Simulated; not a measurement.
Consider the substitution at a C–C bond: `C=C(F)C(F)(F)F` + CH₃SH → `C=C(F)SC` + `FC(F)F`.

Computed with an electronic-structure code on PBE0-D4/def2-TZVP structures; ΔE is electronic, products minus reactants. CCSD(T)/CBS adds triple-zeta CCSD(T) − MP2 to the extrapolated MP2 energy (def2 sets, frozen cores). This one scheme is used for every species. DFT in def2-TZVPP. HSE06 is defined as in plane-wave codes. One conformer a species, not always the lowest.

`C=C(F)C(F)(F)F`:

```xyz
9

C     1.164   -0.639    0.536
C    -0.105   -0.484    0.230
F    -1.039   -1.386    0.526
C    -0.703    0.698   -0.484
F    -1.629    1.293    0.271
F     0.229    1.601   -0.784
F    -1.296    0.320   -1.619
H     1.499   -1.528    1.053
H     1.879    0.125    0.272
```

CH₃SH:

Cartesian coordinates in Å:
```
C 0.134 0.343 0.325
S -0.153 -1.344 -0.254
H 0.890 0.848 -0.274
H 0.504 0.254 1.347
H -0.787 0.924 0.339
H -0.588 -1.025 -1.483
```

`C=C(F)SC`:

Z-matrix (Å, degrees):
```
C
S 1 1.803
H 1 1.088 2 110.8
H 1 1.090 2 106.0 3 -118.2
H 1 1.090 2 111.0 3 123.2
C 2 1.742 1 100.6 3 -58.4
F 6 1.343 2 114.5 1 48.5
C 6 1.324 2 125.2 1 -135.9
H 8 1.080 6 119.9 2 8.0
H 8 1.082 6 120.4 2 -171.0
```

`FC(F)F`:

Z-matrix (Å, degrees):
```
C
F 1 1.331
F 1 1.331 2 108.5
F 1 1.331 2 108.5 3 -117.7
H 1 1.093 2 110.4 3 121.1
```

CCSD(T)/CBS gives -4.6 kJ/mol.

(1) Another level gave +4.4 kJ/mol. Which?
A. BLYP-D4/def2-TZVPP
B. HF/def2-TZVPP
C. HSE06/def2-TZVPP
D. BHLYP/def2-TZVPP

Largest T1 diagnostic among the species: 0.012.

## Answers

(1) B. HF/def2-TZVPP 4.4, BLYP-D4 -12.9, HSE06 -7.1, BHLYP -1.2 kJ/mol.

Leaving LDA and LC-ωPBE aside and taking each functional with its dispersion term where it has one, the values, not all of them listed here, spread over 13.4 kJ/mol, from revPBE-D4 to ωB97M-V. LDA lies +6.5 kJ/mol from PBE without D4. In def2-TZVPP, CCSD(T) changes the Hartree–Fock value by −6.7 kJ/mol (the triples alone add −2.7 kJ/mol) and MP2 changes it by −15.4 kJ/mol.

CCSD(T)/CBS has its own doubt, a few kJ/mol and more with outer-core shells, so smaller differences from it don't rank the levels.

Wall-clock times of runs on species here (5 to 10 atoms): LC-wPBE/def2-TZVPP single point (3 runs), 0.4 to 1.8 s each; revPBE-D4/def2-TZVPP single point (4 runs), 0.3 to 2 s each; PBE0-D4/def2-TZVPP single point (4 runs), 0.35 to 3.4 s each; wB97M-V/def2-TZVPP single point (4 runs), 1.1 to 8 s each; PBE0-D4/def2-TZVP relaxation (4 runs), 2.7 to 43 s each; PBE0-D4/def2-TZVP vibrational analysis (4 runs), 7.5 s to 1.9 min each. They ran on 4 threads of various Arm Neoverse and Intel Xeon processors (where recorded). Some hosts were shared, and the program was a development build.
